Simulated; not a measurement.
Compare A (`C[As]1C[SiH2]1`) with its isomer B (`C1[SiH2]C[AsH]1`).

Isolated molecules relaxed with PBE0-D4/def2-TZVP; ΔE leaves out vibrations. CCSD(T)/CBS adds triple-zeta CCSD(T) − MP2 to the extrapolated MP2 energy (def2 sets, frozen cores). DFT in def2-TZVPP. B3LYP here is the variant with VWN-RPA as its local correlation; programs differ in this. For As outer-core shells are correlated without core-valence functions, which leaves a few kJ/mol of doubt a bond. Scalar relativity is left out up to krypton.

Q: Which isomer does CCSD(T)/CBS put lower? Give the gap. (Best estimate.)

A: the program gave: B, by 25.8 kJ/mol.

Q: Give E(B) − E(A) in kJ/mol with B3LYP-D4, B3LYP, CCSD/def2-TZVPP, B2PLYP, CCSD(T)/def2-TZVPP, MP2/def2-TZVPP, ωB97M-V. (Estimate.)

A: the program gave: B3LYP-D4 -23.1, B3LYP -20.5, CCSD/def2-TZVPP -30.9, B2PLYP -23.6, CCSD(T)/def2-TZVPP -28.2, MP2/def2-TZVPP -26.9, ωB97M-V -30.0. None reverses the order clearly.

Largest T1 diagnostic: 0.011.

In def2-TZVPP, CCSD(T) changes the Hartree–Fock value by +8.7 kJ/mol (the triples alone add +2.7 kJ/mol) and MP2 changes it by +9.9 kJ/mol. From PBE to PBE0 (25 % exact exchange), in def2-TZVPP and without D4, E(B) − E(A) moves by −7.1 kJ/mol.

Wall times of runs on species here (11 atoms): PBE0-D4/def2-TZVPP single point (2 runs), 3.4 to 3.8 s each; CCSD(T)/def2-TZVPP single point (2 runs), 1.8 to 3.2 min each. They ran on 4 threads of Arm Neoverse V1 or Intel Xeon Platinum 8375C. The hosts were shared, so the times are rough. The program was a development build.
